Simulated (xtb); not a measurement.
propylene carbonate (C$_{4}$H$_{6}$O$_{3}$), singlet, at a GFN2-xTB geometry; GFN2-xTB run with xtb.

Starting point, a job that works:

Here is a job for xtb.
```
$ xtb mol.xyz --gfn 2 --chrg 0 --uhf 0 --json

# file mol.xyz
13

C      2.21962045    -0.20119725     0.32306914
C      0.98163898    -0.30214099    -0.55771797
C      0.00068743    -1.41056655    -0.11302139
O     -1.14775836    -0.70655632     0.31379241
C     -0.99913214     0.61285870     0.09602670
O     -1.82020526     1.42927110     0.34772876
O      0.19791475     0.87896721    -0.44708861
H      1.93226486    -0.08500498     1.36560091
H      2.80798888     0.66293656     0.02789304
H      2.82287087    -1.09801268     0.21288145
H      1.27127867    -0.40860893    -1.60890713
H     -0.27919273    -2.08336269    -0.92859904
H      0.38829187    -1.99512678     0.72553141
```

It converges to -23.85799 Eh.

Edit:
```diff
-$ xtb mol.xyz --gfn 2 --chrg 0 --uhf 0 --json
+$ xtb mol.xyz --gfn 2 --chrg 0 --uhf 1 --json
```

Q: Predict the outcome of the edited job.

A: --uhf was given the multiplicity, not the number of unpaired electrons. The program accepts it and gives the same energy as the correct input, -23.85799 Eh, so here the slip does no harm.

Edit:
```diff
-$ xtb mol.xyz --gfn 2 --chrg 0 --uhf 0 --json
+$ xtb mol.xyz --gfn 3 --chrg 0 --uhf 0 --json
```

Q: What happens when this is run?

A: --gfn 3 names no method. The program accepts it and gives the same energy as the correct input, -23.85799 Eh, so here the slip does no harm.

Edit:
```diff
-$ xtb mol.xyz --gfn 2 --chrg 0 --uhf 0 --json
+$ xtb mol.xyz --gfn 2 --json
+# file .CHRG
+1
+
```

Q: What happens when this is run?

A: A .CHRG file left from another job sets the charge, as no --chrg was typed. The run ends without an error, but with the wrong result: -23.29428 Eh against -23.85799 Eh for the correct input (353.7 kcal/mol). Signs: gap 6.24 eV in place of 6.30 eV; gradient norm 0.049 Eh/bohr in place of 0.000 Eh/bohr.

Edit:
```diff
 13
-
```

Q: Predict the outcome of the edited job.

A: The XYZ file lacks its comment line. The program stops before any SCF cycle: `-1- Error: Atom number missmatch in xyz file`.
